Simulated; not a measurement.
Species: H$_{3}$SO, charge 0, doublet.
wB97X-D3(BJ)/def2-SVP geometry:
```xyz
5

S      0.4496     0.5649    -0.0366
H     -0.9666    -1.0020    -0.8505
H     -0.4901     1.3662     0.5074
O     -0.5561    -0.9238     0.0273
H     -1.2880    -2.0113     0.7101
```
Charge 0, spin multiplicity 2.

Hartree-Fock and CCSD(T) correlation energies in hartree. UHF or UKS for unpaired electrons; spin-orbit terms are left out. Cores are frozen in correlated methods. No relativity. The UHF reference of H3OS (saddle point or complex, doublet) is spin-contaminated (<S^2> up to 0.08 over the pure value in the sets run).

| basis | X | E(HF) | E(corr, CCSD(T)) |
|---|---|---|---|
| cc-pV(T+d)Z | 3 | -474.03668 | -0.48343 |
| cc-pV(Q+d)Z | 4 | -474.04768 | -0.51759 |
| cc-pV(5+d)Z | 5 | -474.05042 | withheld |

**Question.** Fit E(corr) = E∞ + A/X³ to X = 3 and 4, predict X = 5, and compare with the run.

**Answer.** A = (-0.48343 - (-0.51759))/(1/27 - 1/64) = 1.5954; E∞ = -0.51759 - A/64 = -0.54252; at X = 5, E∞ + A/125 = -0.52975. The run gave -0.52944, 0.31 mEh above the prediction. The same form on X = 4 and 5 gives E∞ = -0.54187, 0.64 mEh above the first estimate.
